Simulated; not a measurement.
Consider the ligand exchange at the Si–O bond: `[CH3][AlH][O][SiH2]C` + `PS` → `C[SiH2]SP` + `[CH3][AlH][OH]`.

Isolated molecules relaxed with PBE0-D4/def2-TZVP; ΔE leaves out vibrations. CCSD(T)/CBS adds triple-zeta CCSD(T) − MP2 to the extrapolated MP2 energy (def2 sets, frozen cores). This one scheme is used for every species. DFT in def2-TZVPP. Each species was taken in one conformer, which may not be the lowest.

Task: Is it downhill or uphill in electronic energy at CCSD(T)/CBS, and by how much? (Estimate.)

Result: the program gave: Uphill: ΔE = +49.2 kJ/mol.

Task: What do these levels give: PBE0-D4, B2PLYP, r2SCAN, CCSD/def2-TZVPP, CCSD(T)/def2-TZVPP, MP2/CBS(def2)? (An estimate is asked.)

Result: The calculation gave: PBE0-D4 40.6, B2PLYP 55.6, r2SCAN 48.1, CCSD/def2-TZVPP 57.7, CCSD(T)/def2-TZVPP 52.7, MP2/CBS(def2) 43.9 kJ/mol.

Largest T1 diagnostic among the species: 0.012.

In def2-TZVPP, CCSD(T) changes the Hartree–Fock value by −24.3 kJ/mol (the triples alone add −5.0 kJ/mol) and MP2 changes it by −29.6 kJ/mol. The D4 term adds −5.2 kJ/mol with B3LYP and −2.4 kJ/mol with PBE0; it sums over pairs of atoms, weighted by their polarisabilities, and B3LYP, whose exchange is more repulsive, gets the larger term.

B3LYP here is the variant with VWN-RPA as its local correlation; programs differ in this.

Wall times of runs on species here (5 to 14 atoms): PBE0-D4/def2-TZVPP single point (4 runs), 1.1 to 3.4 s each; PBE0-D4/def2-TZVP vibrational analysis (3 runs), 20 s to 1.8 min each. They ran on 2 to 4 threads of various AMD EPYC and Arm Neoverse processors (where recorded). Some hosts were shared with other jobs. The program was a development build.
